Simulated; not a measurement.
Reactions of `BC1=CC1`.

Program: an electronic-structure code. Geometries: PBE0-D4/def2-TZVP. ΔE: electronic, gas phase. CBS: MP2 limit from def2 TZ/QZ plus the TZ coupled-cluster correction, frozen cores. This one scheme is used for every species. Functionals use def2-TZVPP. B3LYP here is the variant with VWN-RPA as its local correlation; programs differ in this. def2 core potentials past Kr. For In outer-core shells are correlated without core-valence functions, which leaves a few kJ/mol of doubt a bond. One conformer a species, not always the lowest.

```json
{"reaction": "`BC1=CC1` + `OCCO` → `BOCCO` + `C1=CC1`", "r2SCAN-D4 (kJ/mol)": "-69", "ωB97M-V (kJ/mol)": "-79", "MP2/CBS(def2) (kJ/mol)": "-72", "B3LYP-D4 (kJ/mol)": "-88"}
{"reaction": "`BC1=CC1` → `BCC#C`", "r2SCAN-D4 (kJ/mol)": "-15", "ωB97M-V (kJ/mol)": "-29", "MP2/CBS(def2) (kJ/mol)": "-30", "B3LYP-D4 (kJ/mol)": "-42"}
{"reaction": "`BC1=CC1` + `[SiH3][SiH2][InH2]` → `B[SiH2][InH2]` + `[SiH3]C1=CC1`", "r2SCAN-D4 (kJ/mol)": "45", "ωB97M-V (kJ/mol)": "43", "MP2/CBS(def2) (kJ/mol)": "38", "B3LYP-D4 (kJ/mol)": "41"}
{"reaction": "`BC1=CC1` → `BC#CC`", "r2SCAN-D4 (kJ/mol)": "-86", "ωB97M-V (kJ/mol)": "-89", "MP2/CBS(def2) (kJ/mol)": "-90", "B3LYP-D4 (kJ/mol)": "-110"}
{"reaction": "`BC1=CC1` → `CB1C=C1`", "r2SCAN-D4 (kJ/mol)": "-151", "ωB97M-V (kJ/mol)": "-158", "MP2/CBS(def2) (kJ/mol)": "-147", "B3LYP-D4 (kJ/mol)": "-160"}
{"reaction": "`BC1=CC1` + `CCCO` → `BOCCC` + `C1=CC1`", "r2SCAN-D4 (kJ/mol)": "-82", "ωB97M-V (kJ/mol)": "-92", "MP2/CBS(def2) (kJ/mol)": "-83", "B3LYP-D4 (kJ/mol)": "-100"}
{"reaction": "`BC1=CC1` + `NC[SiH2]S[SiH3]` → `BC[SiH2]S[SiH3]` + `NC1=CC1`", "r2SCAN-D4 (kJ/mol)": "-22", "ωB97M-V (kJ/mol)": "-23", "MP2/CBS(def2) (kJ/mol)": "-17", "B3LYP-D4 (kJ/mol)": "-29"}
{"reaction": "`BC1=CC1` + `N=C(F)S` → `B/N=C(/F)S` + `C1=CC1`", "r2SCAN-D4 (kJ/mol)": "-49", "ωB97M-V (kJ/mol)": "-54", "MP2/CBS(def2) (kJ/mol)": "-46", "B3LYP-D4 (kJ/mol)": "-68"}
{"reaction": "`BC1=CC1` → `B1C=CC1`", "r2SCAN-D4 (kJ/mol)": "-116", "ωB97M-V (kJ/mol)": "-123", "MP2/CBS(def2) (kJ/mol)": "-118", "B3LYP-D4 (kJ/mol)": "-119"}
{"reaction": "`BC1=CC1` + H₂ → `C1=CC1` + BH₃", "r2SCAN-D4 (kJ/mol)": "64", "ωB97M-V (kJ/mol)": "48", "MP2/CBS(def2) (kJ/mol)": "60", "B3LYP-D4 (kJ/mol)": "43"}
```

Task: Give the CCSD(T)/CBS values in the same order. (Best estimate.)

Result: the program gave: -80, -37, 40, -95, -151, -91, -16, -50, -121, 48 kJ/mol.

Largest T1 diagnostic: 0.015, for `B[SiH2][InH2]`.

Wall-clock times of runs on species here (2 to 14 atoms): PBE0-D4/def2-TZVPP single point (20 runs), 0.05 to 6 s each on 2 to 4 threads, plus one NVIDIA H100 GPU for one of the runs; r2SCAN-D4/def2-TZVPP single point (20 runs), 0.2 to 8.5 s each on 2 to 4 threads, plus one NVIDIA H100 GPU for one of the runs; PBE0-D4/def2-TZVP relaxation (20 runs), 0.15 s to 1.8 min each on 2 to 4 threads, plus one NVIDIA H100 GPU for one of the runs; PBE0-D4/def2-TZVP vibrational analysis (15 runs), 0.15 s to 3 min each on 2 to 4 threads. They ran on various AMD EPYC, Arm Neoverse and Intel Xeon processors (where recorded). Some hosts and some GPUs were shared with other jobs. The program was a development build.
